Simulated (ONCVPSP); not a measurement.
**PBE ONCV dataset for gadolinium (Gd), scalar-relativistic all-electron reference.**

ONCVPSP 4.0.1 input, shortened (lines: element, Z, core and valence counts, functional; n l f; lmax; l rc ep ncon nbas qcut; lloc lpopt rc5 dvloc0; l nproj debl; icmod fcfact rcfact), PBE, scalar-relativistic:

```
  Gd 64.00   10    4        4      upf
    1    0    2.00
    2    0    2.00
    2    1    6.00
    3    0    2.00
    3    1    6.00
    3    2   10.00
    4    0    2.00
    4    1    6.00
    4    2   10.00
    4    3    7.00
    5    0    2.00
    5    1    6.00
    5    2    1.00
    6    0    2.00
    2
    0    2.25    0.00    4    7    6.10
    1    2.65    0.00    4    7    5.00
    2    2.45    0.00    4    9    3.90
    4    5    1.55   -1.00
    0    2    1.30
    1    2    3.00
    2    2    1.30
    0    0.00    0.00
```

All-electron outer shells of the reference configuration (PBE, scalar-relativistic, ld1.x):

```tsv
shell	level (eV)	outermost node (bohr)	outermost maximum (bohr)
5s	-49.74	0.65	1.20
5p	-27.26	0.70	1.35
4f	-8.70	–	0.56
6s	-4.13	1.60	3.37
5d	-2.53	0.79	1.95
```

Estimate the cutoffs (Ha) at which the residual kinetic energy of the hardest occupied pseudo-wave falls to 1 and 0.1 mHa per electron.

11 Ha and 23 Ha.

What does a ghost test show?

Ghosts flagged at negative energy: d at -288.2 eV; GHOST(+) flagged for s at 86.7 eV. A true bound ghost makes a file unfit for plane-wave use.

Its largest configuration-test error is +15 meV (5s2 5p6 5d1 6s0). 1 of 4 tests not solved or not reliable.

The ONCVPSP run behind this took 4.8 s of wall time on one thread (processor not recorded).
